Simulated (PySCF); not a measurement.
## A survey of 29Si NMR shifts

Theoretical values (PySCF 2.14): geometry from GFN2-xTB, NMR shieldings at PBE0/pcSseg-1/GIAO. Averaged over atoms made equivalent by symmetry, fast rotation or ring inversion, non-relativistic Hamiltonian, one computed conformer, in vacuum.

Shieldings were converted by a linear fit to measured shifts: 29Si (scatter 8.9 ppm rms, 25.8 ppm with the 6 outliers that the fit left out vs TMS, solution or neat liquid). A few per cent of atoms miss by over 2 rms, more outside the fitted compound classes.

(1) Give the 29Si shifts of `CCN1C[SiH2][Si@@H](P)C1`, `CC(=O)[C@H]([SiH3])C[SiH2][SiH3]`, `C[C@H]([SiH2]C=O)[SiH2]C[SiH3]`.

(2) Match the shifts -21.8, -33.9, -62.2, -75.6 ppm to `CC[C@@H]1[SiH2]C(=O)COC1=O`, `N#C[Si](N)(C#N)C(F)(F)F`, `O=C(O)C[SiH2]O[C@]12C[C@H]1C2`, `CO[SiH2]CC(=C=O)C(C)=O`.

## Answers

(1) 
| compound | environment | δ (ppm) |
| --- | --- | --- |
| [CH3:1][CH2:2][N:3]1[CH2:4][SiH2:5][Si@@H:6]([PH2:7])[CH2:8]1 | Si6: silicon bonded to C, P, Si, H, in a 5-membered ring | -47.1 |
| [CH3:1][CH2:2][N:3]1[CH2:4][SiH2:5][Si@@H:6]([PH2:7])[CH2:8]1 | Si5: silicon bonded to C, Si, 2 H, in a 5-membered ring | -64.2 |
| [CH3:1][C:2](=[O:3])[C@H:4]([SiH3:5])[CH2:6][SiH2:7][SiH3:8] | Si5: silicon bonded to C, 3 H | -51.3 |
| [CH3:1][C:2](=[O:3])[C@H:4]([SiH3:5])[CH2:6][SiH2:7][SiH3:8] | Si7: silicon bonded to C, Si, 2 H | -67.4 |
| [CH3:1][C:2](=[O:3])[C@H:4]([SiH3:5])[CH2:6][SiH2:7][SiH3:8] | Si8: silicon bonded to Si, 3 H | -105.7 |
| [CH3:1][C@H:2]([SiH2:3][CH:4]=[O:5])[SiH2:6][CH2:7][SiH3:8] | Si6: silicon bonded to 2 C, 2 H | -28.6 |
| [CH3:1][C@H:2]([SiH2:3][CH:4]=[O:5])[SiH2:6][CH2:7][SiH3:8] | Si3: silicon bonded to 2 C, 2 H | -49.3 |
| [CH3:1][C@H:2]([SiH2:3][CH:4]=[O:5])[SiH2:6][CH2:7][SiH3:8] | Si8: silicon bonded to C, 3 H | -66.1 |

(2) -21.8: O=C(O)C[SiH2]O[C@]12C[C@H]1C2 (silicon bonded to C, O, 2 H); -33.9: CO[SiH2]CC(=C=O)C(C)=O (silicon bonded to C, O, 2 H); -62.2: CC[C@@H]1[SiH2]C(=O)COC1=O (silicon bonded to 2 C, 2 H, in a 6-membered ring); -75.6: N#C[Si](N)(C#N)C(F)(F)F (silicon bonded to 3 C, N).

Run times: 7 timed runs behind this (PBE0/pcSseg-1 NMR shielding; inputs of 12 to 22 atoms) needed 41 s to 2 min of wall time each (median 1.9 min), on one thread of Arm Neoverse N1 or Arm Neoverse V1. The hosts were shared with other jobs, which can slow a run.
